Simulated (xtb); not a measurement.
xtb input (GFN2-xTB):

```bash
xtb mol.xyz --gfn 2 --sp --chrg 1 --uhf 1
```
mol.xyz:
```
3

O     -1.36687604     0.55831406    -0.03290379
Se     0.00828182    -0.28161326     0.00618097
O      1.33167830     0.63854228     0.00663467
```

End of the output:

```
         :::::::::::::::::::::::::::::::::::::::::::::::::::::
         ::                     SUMMARY                     ::
         :::::::::::::::::::::::::::::::::::::::::::::::::::::
         :: total energy             -10.629125885838 Eh    ::
         :: gradient norm              0.102769074626 Eh/a0 ::
         :: HOMO-LUMO gap              2.443570669441 eV    ::
         ::.................................................::
         :: SCC energy               -10.646875973324 Eh    ::
         :: -> isotropic ES            0.182665689987 Eh    ::
         :: -> anisotropic ES          0.006113950868 Eh    ::
         :: -> anisotropic XC          0.001919057338 Eh    ::
         :: -> dispersion             -0.001122442814 Eh    ::
         :: repulsion energy           0.017750087486 Eh    ::
         :: add. restraining           0.000000000000 Eh    ::
         :: total charge               1.000000000024 e     ::
         :::::::::::::::::::::::::::::::::::::::::::::::::::::

           -------------------------------------------------
          |                Property Printout                |
           -------------------------------------------------

    * Orbital Energies and Occupations

         #    Occupation            Energy/Eh            Energy/eV
      -------------------------------------------------------------
         1        2.0000           -1.0595916             -28.8330
         2        2.0000           -0.9853283             -26.8121
         3        2.0000           -0.9310321             -25.3347
         4        2.0000           -0.8513327             -23.1659
         5        2.0000           -0.8510760             -23.1590
         6        2.0000           -0.8489999             -23.1025
         7        2.0000           -0.7883983             -21.4534
         8        2.0000           -0.7777265             -21.1630
         9        1.0000           -0.7525748             -20.4786 (HOMO)
        10                         -0.6627753             -18.0350 (LUMO)
        11                         -0.4360453             -11.8654
        12                         -0.3947033             -10.7404
Note: The following floating-point exceptions are signalling: IEEE_DENORMAL
normal termination of xtb
        13                         -0.1974765              -5.3736
        14                         -0.1176310              -3.2009
        15                         -0.0994910              -2.7073
        16                          0.2001890               5.4474
        17                          0.5482588              14.9189
      -------------------------------------------------------------
                  HL-Gap            0.0897996 Eh            2.4436 eV
             Fermi-level           -0.7364129 Eh          -20.0388 eV

     #   Z          covCN         q      C6AA      α(0)
     1   8 O        0.855    -0.119    16.794     5.494
     2  34 Se       1.710     1.237   198.323    24.542
     3   8 O        0.855    -0.119    16.794     5.494

 Mol. C6AA /au·bohr⁶  :        488.341483
 Mol. C8AA /au·bohr⁸  :      23910.989946
 Mol. α(0) /au        :         35.530875

Wiberg/Mayer (AO) data.
largest (>0.10) Wiberg bond orders for each atom

 ---------------------------------------------------------------------------
     #   Z sym  total        # sym  WBO       # sym  WBO       # sym  WBO
 ---------------------------------------------------------------------------
     1   8 O    2.324 --     2 Se   1.878     3 O    0.446
     2  34 Se   3.757 --     1 O    1.878     3 O    1.878
     3   8 O    2.324 --     2 Se   1.878     1 O    0.446
 ---------------------------------------------------------------------------

Topologies differ in total number of bonds
Writing topology from bond orders to xtbtopo.mol

molecular dipole:
                 x           y           z       tot (Debye)
 q only:        0.027      -0.927       0.020
   full:        0.032      -1.077       0.024       2.740
molecular quadrupole (traceless):
                xx          xy          yy          xz          yz          zz
 q only:       -1.565      -0.071       0.817      -0.034      -0.003       0.748
  q+dip:       -2.702      -0.123       1.438      -0.058      -0.006       1.264
   full:       -4.126      -0.163       1.353      -0.102       0.028       2.772

           -------------------------------------------------
          | TOTAL ENERGY              -10.629125885838 Eh   |
          | GRADIENT NORM               0.102769074626 Eh/α |
          | HOMO-LUMO GAP               2.443570669441 eV   |
           -------------------------------------------------

------------------------------------------------------------------------
------------------------------------------------------------------------
 total:
 SCF:
```
